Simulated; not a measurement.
## F2H2NSi2: structure from calculated spectroscopic constants

These gas-phase data were calculated for one isomer of F2H2NSi2 at PBE0-D3(BJ)/def2-SVP (harmonic, unscaled wavenumbers; equilibrium rotational constants with average atomic masses):

- rotational constants: 9.194, 1.597, 1.376 GHz
- all wavenumbers above 1500 cm⁻¹: 3585, 2178

Candidates:

(1) `F[Si]N[SiH]F`, a doublet
(2) `[H]/[Si]=N/[SiH](F)F`, a doublet
(3) `F[SiH](F)N=[SiH]`, a doublet

**Question.** Which structure fits?

**Answer.** Candidate (1). The band at 3585 cm⁻¹ lies where the N–H stretch is expected; (2), (3) have no mode between 3250 and 3800 cm⁻¹.

The same quantities for all candidates:

```tsv
	rotational constants (GHz)	wavenumbers above 1500 cm⁻¹	E above the lowest, PBE0-D3(BJ)/def2-SVP (kcal/mol)
(1)	9.194, 1.597, 1.376	3585, 2178	0.0
(2)	6.356, 1.768, 1.513	2338, 2003	2.1
(3)	6.804, 1.667, 1.423	2323, 2000	2.5
```

Each candidate is one conformer. Open shells are spin-unrestricted. Programs: an electronic-structure code.

Run times: 6 timed runs behind this (inputs of 7 atoms) needed 26 to 45 s of wall time each (median 35 s), on 2 threads of Intel Xeon 6975P-C (Granite Rapids). The hosts were shared with other jobs. The program was a development build.
